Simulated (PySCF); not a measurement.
# Computed spin Hamiltonian

Species: C5H6NO (doublet state).
Geometry (GFN2-xTB, Å), atoms numbered from 1 in this order:
```
atom  x, y, z in Å
C1     2.4133   -0.0140    0.0274
N2     1.3991    0.2627   -0.7140
C3     0.1365    0.1544   -0.3434
C4    -0.9820    0.6559   -1.0419
C5    -2.0979    0.2772   -0.3660
O6    -1.8391   -0.4561    0.7393
C7    -0.4301   -0.5812    0.8548
H8     3.3864    0.0130   -0.4322
H9     2.3590   -0.2317    1.0934
H10   -0.9434    1.2354   -1.9408
H11   -3.1347    0.4641   -0.5718
H12   -0.1625   -1.6452    0.8719
H13   -0.1090   -0.1341    1.8055
```

The hyperfine couplings belong to this conformer and change with its torsions.

The species is `C=N[C]1C=COC1` [radical].

Computed, not measured: UKS B3LYP, pcH-1 on C H N O, non-relativistic, mean-field spin-orbit, GIAO in PySCF 2.14.0. One conformer (not necessarily the lowest) at the GFN2-xTB geometry, without solvent, vibrations or thermal averaging. A GFN2-xTB geometry isn't a minimum of the functional, and hyperfine couplings can be far from their values at a DFT geometry. The frame is twisted about the N2–C3 bond at this geometry (dihedral C1–N2–C3–C7 = -15°); couplings at other torsion angles weren't computed. No stability test was run, so a lower SCF solution isn't excluded. ⟨S²⟩ is 0.778 where a pure state has 0.75.

```json
{
  "g1, g2, g3": "2.00224, 2.00275, 2.00326",
  "g_iso": "2.00275",
  "Form of g": "rhombic: the two nearest values differ by 50 % of g3 − g1",
  "⟨S²⟩": "0.7781 (exact 0.7500)",
  "α and β electrons": "26, 25",
  "HOMO–LUMO gap, α and β orbitals": "4.16, 4.49 eV"
}
```

Isotropic coupling and dipolar principal values T1 to T3, in MHz:

| atom | isotope | a_iso | T1 | T2 | T3 | Mulliken spin population |
| --- | --- | --- | --- | --- | --- | --- |
| C1 | 13C | 45.6 | -39.7 | -37.4 | 77.2 | 0.50 |
| N2 | 14N | -6.1 | -11.8 | 4.5 | 7.3 | -0.13 |
| C3 | 13C | 47.5 | -37.8 | -37.2 | 75.0 | 0.41 |
| C4 | 13C | -28.2 | -17.3 | 8.0 | 9.3 | -0.15 |
| C5 | 13C | 28.4 | -29.0 | -27.4 | 56.3 | 0.33 |
| O6 | 17O | -11.3 | -33.0 | 15.6 | 17.4 | 0.07 |
| C7 | 13C | -21.1 | -1.4 | 0.2 | 1.2 | -0.04 |
| H8 | 1H | -32.2 | -19.0 | -0.6 | 19.5 | -0.02 |
| H9 | 1H | -30.2 | -15.8 | -1.2 | 16.9 | -0.02 |
| H10 | 1H | 6.4 | -3.2 | -0.2 | 3.4 | 0.00 |
| H11 | 1H | -25.1 | -14.0 | -0.8 | 14.8 | -0.02 |
| H12 | 1H | 63.8 | -3.4 | 0.2 | 3.2 | 0.03 |
| H13 | 1H | 82.8 | -2.9 | 0.3 | 2.6 | 0.04 |

The Mulliken spin populations are largest on C1 (+0.50), C3 (+0.41), C5 (+0.33) and C4 (-0.15). Three atoms exceed +0.15. The positive populations add up to 1.39 and the negative ones to -0.39, together 2S = 1.

The SMILES `C=N[C]1C=COC1` draws the unpaired electron on C3, whose computed spin population is only +0.41.

Axes: g2 points within 14° of the C5–O6 bond and g3 points within 10° of the N2–C3 bond.

Under fast tumbling the dipolar parts average out, and these isotropic splittings remain: 2 × 1H (H12/H13, I = 1/2, 3 lines) with 2.62 mT, 1 × 1H (H8, I = 1/2, 2 lines) with 1.15 mT, 1 × 1H (H9, I = 1/2, 2 lines) with 1.08 mT, 1 × 1H (H11, I = 1/2, 2 lines) with 0.90 mT, 1 × 1H (H10, I = 1/2, 2 lines) with 0.23 mT and 1 × 14N (N2, I = 1, 3 lines) with 0.22 mT.

Means are taken over nuclei equivalent by connectivity, which assumes that they swap fast. The 1H value of +73.3 MHz is a mean of couplings from 63.8 to 82.8 MHz in this one geometry, not an average over conformers.

The 17O coupling of O6 (-11.3 MHz) shows only in satellite lines or after enrichment, since that isotope makes up about 0.038 % of natural oxygen.

The 13C coupling of C3 (47.5 MHz) shows only in satellite lines or after enrichment, since that isotope makes up about 1.07 % of natural carbon.

The PySCF run behind this (13 atoms in its input) took 43 s of wall time on one thread of Arm Neoverse V1, with a peak memory of 0.91 GiB. The host was shared with other jobs.
